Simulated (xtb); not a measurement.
Here is a job for xtb.
```
$ xtb mol.xyz --gfn 2 --uhf 1 --etemp 5000 --json

# file mol.xyz
8

C      1.23502532     0.24455616     0.01838295
C     -0.02845231    -0.48036327     0.20825019
O     -1.17010918     0.18511102    -0.27092783
H      1.25698436     1.18291950    -0.49910586
H      2.15143949    -0.18706696     0.36554836
H     -0.01490920    -1.44991849    -0.31657984
H     -0.16026187    -0.72702926     1.28348887
H     -1.11181731     1.11504965    -0.02572778
```

Q: What does this run give for the dipole moment, partial charges in atom order, total energy (a free energy at this electronic temperature)?

A: 
The dipole moment is 1.48 D. The partial charges in atom order is C1 -0.15, C2 0.09, O3 -0.43, H4 0.04, H5 0.04, H6 0.07, H7 0.04, H8 0.29. The total energy (a free energy at this electronic temperature) comes out as -10.794475 Ha.
